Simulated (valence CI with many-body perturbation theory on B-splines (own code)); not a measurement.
Values are calculated unless marked as measured or tabulated.
**Hyperfine factors and g values of At34+**

Method: relativistic CI+MBPT: five valence electrons over a frozen Dirac-Fock core [Kr] 4d10, a basis of 7 s, 7 p, 7 d, 7 f, 4 g, 2 h functions for each j, with the one-electron correlation potential Σ1, the two-electron term Σ2, the three-electron term Σ3, Breit, model QED; selected CI, second order for the rest, scaled by the run's own slope (own B-spline code, finite nucleus).

The last digits are not significant, and no measured levels were compared; by estimate large intervals hold to a few tenths of a per cent, small ones and those within an open d or f shell to about a per cent. Core correlation moves these levels by up to 6700 cm⁻¹, and in measured spectra 5 to 20 % of such shifts remained as error; rates that hang on mixing are uncertain with them. Among the levels kept, up to 670 cm⁻¹ of a level comes from second order outside the variational space, and about a tenth of that is noise between levels of different J, which matters for small intervals. Only levels of the ground parity were solved; by the run's estimate the other parity begins above the list, which can be wrong where configurations are misplaced.

A/g_I is the dipole constant over the nuclear g factor μ/I (μ in nuclear magnetons, uniformly magnetised nucleus), B/Q the quadrupole constant per barn. Both hold the static response of the core; the bare values leave it out. Large factors of s and p1/2 electrons are usually good to 5 to 10 %; those of open d and f shells near neutrality can be off by tens of per cent, and small factors of p3/2, d and f electrons come from cancelling terms and can be off by a factor of two or in sign, in half-filled shells by more. B is blank for J = 1/2, where it vanishes, and for nearly pure S terms. Energies count from the lowest level.

Levels are named by their leading jj configuration (3d3/2^4 stands for four electrons in 3d with j = 3/2), which in mixed levels can hold well under half, so a name can repeat and another be missing. Letters in brackets count levels of one name in rising energy.

| Level | E (cm⁻¹) | g | A/g_I (MHz) | A/g_I bare | B/Q (MHz/b) | B/Q bare |
| --- | --- | --- | --- | --- | --- | --- |
| (4f5/2^5) J=5/2 | 0.0 | 0.603 | 9300 | 8500 | -7760 | -7060 |
| (4f5/2^4 4f7/2) J=7/2 [a] | 40722 | 0.913 | 6210 | 6100 | -6530 | -5950 |
| (4f5/2^4 4f7/2) J=5/2 | 52706 | 0.966 | 6530 | 6650 | -4220 | -3790 |
| (4f5/2^4 4f7/2) J=3/2 [a] | 57197 | 0.886 | 7800 | 7800 | -1920 | -1700 |
| (4f5/2^4 4f7/2) J=1/2 | 63806 | -0.343 | 20700 | 18000 |  |  |
| (4f5/2^4 4f7/2) J=9/2 [a] | 66398 | 1.043 | 5300 | 5530 | -5420 | -4960 |
| (4f5/2^4 4f7/2) J=15/2 | 79409 | 1.019 | 5860 | 6090 | 906 | 655 |
| (4f5/2^4 4f7/2) J=11/2 [a] | 80344 | 1.082 | 5220 | 5580 | -3890 | -3590 |
| (4f5/2^4 4f7/2) J=7/2 [b] | 82621 | 1.219 | 3730 | 4380 | -220 | -238 |
| (4f5/2^4 4f7/2) J=13/2 | 87247 | 1.074 | 5410 | 5760 | -2900 | -2740 |
| (4f5/2^4 4f7/2) J=9/2 [b] | 100470 | 1.231 | 3770 | 4470 | 3860 | 3420 |
| (4f5/2^3 4f7/2^2) J=5/2 [a] | 110070 | 1.152 | 4430 | 4930 | -2370 | -2180 |
| (4f5/2^4 4f7/2) J=11/2 [b] | 116030 | 1.199 | 4090 | 4720 | 5270 | 4680 |
| (4f5/2^3 4f7/2^2) J=9/2 [a] | 119870 | 0.951 | 5690 | 5660 | -3670 | -3340 |
| (4f5/2^3 4f7/2^2) J=15/2 [a] | 120590 | 1.090 | 5010 | 5380 | -2380 | -2280 |
| (4f5/2^3 4f7/2^2) J=5/2 [b] | 121760 | 1.165 | 4620 | 5200 | -4970 | -4490 |
| (4f5/2^3 4f7/2^2) J=3/2 [a] | 122720 | 0.685 | 8730 | 8150 | 96.1 | 54.4 |
| (4f5/2^3 4f7/2^2) J=11/2 [a] | 125570 | 1.057 | 5080 | 5340 | -923 | -876 |
| (4f5/2^3 4f7/2^2) J=13/2 [a] | 125640 | 1.024 | 5400 | 5590 | -2810 | -2590 |
| (4f5/2^3 4f7/2^2) J=1/2 | 135020 | 0.355 | 16600 | 15900 |  |  |
| (4f5/2^4 4f7/2) J=3/2 [b] | 137110 | 1.832 | -3010 | -1050 | 2240 | 1980 |
| (4f5/2^3 4f7/2^2) J=17/2 [a] | 137350 | 1.013 | 5590 | 5760 | 5600 | 4980 |
| (4f5/2^3 4f7/2^2) J=7/2 [a] | 138100 | 1.000 | 5750 | 5890 | -2520 | -2330 |
| (4f5/2^3 4f7/2^2) J=7/2 [b] | 146100 | 0.937 | 6050 | 6010 | 940 | 904 |
| (4f5/2^3 4f7/2^2) J=9/2 [b] | 152980 | 1.031 | 5620 | 5860 | -1060 | -1010 |
| (4f5/2^3 4f7/2^2) J=15/2 [b] | 153050 | 1.000 | 5760 | 5900 | 441 | 387 |
| (4f5/2^3 4f7/2^2) J=9/2 [c] | 153470 | 1.034 | 5060 | 5240 | 4440 | 3990 |
| (4f5/2^3 4f7/2^2) J=19/2 | 155360 | 1.045 | 5400 | 5660 | 7560 | 6740 |
| (4f5/2^3 4f7/2^2) J=11/2 [b] | 158640 | 1.086 | 5030 | 5390 | 979 | 857 |
| (4f5/2^3 4f7/2^2) J=21/2 | 160270 | 1.057 | 5410 | 5710 | 9890 | 8820 |
| (4f5/2^3 4f7/2^2) J=5/2 [c] | 162010 | 0.914 | 6890 | 6880 | 1480 | 1330 |
| (4f5/2^3 4f7/2^2) J=13/2 [b] | 162200 | 0.965 | 6120 | 6190 | -3110 | -2770 |
| (4f5/2^3 4f7/2^2) J=17/2 [b] | 163340 | 1.010 | 5860 | 6050 | -273 | -247 |
| (4f5/2^3 4f7/2^2) J=5/2 [d] | 166550 | 1.081 | 4950 | 5280 | 2370 | 2130 |
| (4f5/2^3 4f7/2^2) J=13/2 [c] | 167210 | 1.076 | 5310 | 5660 | 1820 | 1590 |
| (4f5/2^3 4f7/2^2) J=3/2 [b] | 168750 | 1.269 | 496 | 942 | 4410 | 3980 |
| (4f5/2^3 4f7/2^2) J=7/2 [c] | 168940 | 1.399 | 1830 | 2870 | 3140 | 2780 |
| (4f5/2^3 4f7/2^2) J=9/2 [d] | 175350 | 1.087 | 4980 | 5330 | 895 | 801 |
| (4f5/2^2 4f7/2^3) J=15/2 | 175480 | 1.102 | 4700 | 5070 | 740 | 593 |
| (4f5/2^3 4f7/2^2) J=11/2 [c] | 177950 | 1.040 | 5270 | 5490 | 6270 | 5600 |

Run time: the calculation behind this needed 8.6 min (wall time) on one thread of Intel Xeon at 2.3 GHz. The host was shared, so the time is rough.
